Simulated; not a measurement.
Species: Cm. Configuration: [Rn] 5f7 6d1 7s2.

Method: scalar-relativistic Kohn-Sham, PBEsol, spin-polarised, spherical densities, finite nucleus; open shells are filled with parallel spins first (spin-orbit coupling, left out, can overturn this in heavy ions); Fermi nuclear charge, rms radius 5.8153 fm; hard spherical wall at 1.5 bohr; computed with a radial shooting solver on a logarithmic mesh with Libxc functionals.

Energy parts (hartree):
total: -31086.1966
kinetic: 37682.5368
electron-nucleus: -80454.5318
Hartree: 12203.7302
exchange-correlation: -517.9317

Orbitals (lengths in bohr, moments of r in powers of bohr; r(max) is where P^2 peaks; r(90%) holds 90 % of the orbital's charge):
orbital	occ.	eigenvalue (hartree)	r(90%)	<r>	r(max)	<r^2>
1s down	1	-4718.974	0.0238	0.01281	0.007514	0.0002319
1s up	1	-4718.974	0.0238	0.01281	0.007514	0.0002319
2s up	1	-890.0951	0.0841	0.05373	0.04521	0.003444
2s down	1	-890.0824	0.0841	0.05373	0.04521	0.003444
2p up	3	-726.9383	0.0830	0.05066	0.03910	0.003151
2p down	3	-726.9270	0.0830	0.05066	0.03910	0.003151
3s up	1	-221.7296	0.204	0.1388	0.1283	0.02209
3s down	1	-221.6740	0.204	0.1388	0.1283	0.02209
3p up	3	-176.9037	0.216	0.1440	0.1322	0.02410
3p down	3	-176.8452	0.216	0.1440	0.1322	0.02409
3d up	5	-140.3448	0.203	0.1313	0.1083	0.02015
3d down	5	-140.2945	0.203	0.1313	0.1083	0.02015
4s up	1	-52.29059	0.429	0.3002	0.2856	0.1017
4s down	1	-52.24582	0.429	0.3002	0.2856	0.1017
4p up	3	-37.74693	0.470	0.3258	0.3075	0.1205
4p down	3	-37.70774	0.470	0.3258	0.3076	0.1205
4d up	5	-23.91533	0.501	0.3386	0.3107	0.1319
4d down	5	-23.87196	0.501	0.3385	0.3108	0.1318
4f up	7	-9.51932	0.518	0.3343	0.2687	0.1310
4f down	7	-9.45864	0.517	0.3340	0.2689	0.1307
5s up	1	-7.20691	0.901	0.6351	0.5978	0.4500
5s down	1	-7.04217	0.898	0.6332	0.5963	0.4475
5p up	3	-2.91148	1.01	0.7164	0.6746	0.5701
5p down	3	-2.71718	1.01	0.7146	0.6726	0.5677
5d up	5	1.52851	1.12	0.7976	0.7695	0.7017
5d down	5	1.73942	1.11	0.7965	0.7672	0.7000
6s up	1	5.42849	1.26	0.9474	1.081	0.9919
6s down	1	5.61191	1.26	0.9488	1.081	0.9941
5f up	7	6.13936	1.19	0.8709	0.8993	0.8302
5f down	0	6.35606	1.19	0.8706	0.8985	0.8298
6p up	3	8.26364	1.28	0.9377	1.130	0.9900
6p down	3	8.43501	1.28	0.9390	1.131	0.9923
6d up	1	11.86435	1.29	0.9064	1.169	0.9486
6d down	0	12.02735	1.29	0.9072	1.169	0.9501
6f up	0	16.04737	1.30	0.8564	1.199	0.8720
6f down	0	16.20540	1.30	0.8563	1.199	0.8721
7s up	1	20.89170	1.33	0.8999	1.262	0.9434
7s down	1	21.04922	1.33	0.8999	1.262	0.9433
7p up	0	24.58519	1.33	0.8866	1.277	0.9244
7p down	0	24.74111	1.33	0.8866	1.278	0.9242
7d up	0	28.43613	1.34	0.8649	1.289	0.8931
7d down	0	28.59014	1.34	0.8649	1.289	0.8929

The highest occupied level is 7s down at 572.78 eV. The configuration is held as typed, so some empty levels lie below it. The electron density at the nucleus is 9.658e+06 e/bohr^3 (large components only). The pressure on the wall is 314000 GPa. Spin moment in Bohr magnetons: 8. Summed over all electrons, <r^2> = 32.39 bohr^2, which gives a Langevin (diamagnetic) susceptibility term of -25.7 x 10^-6 cm^3/mol. The density falls to 0.001 e/bohr^3 at r = 1.49 bohr.

Run time: the run behind this took 0.45 s (wall time) on one thread of Intel Xeon Platinum 8259CL. The host was shared with other jobs.
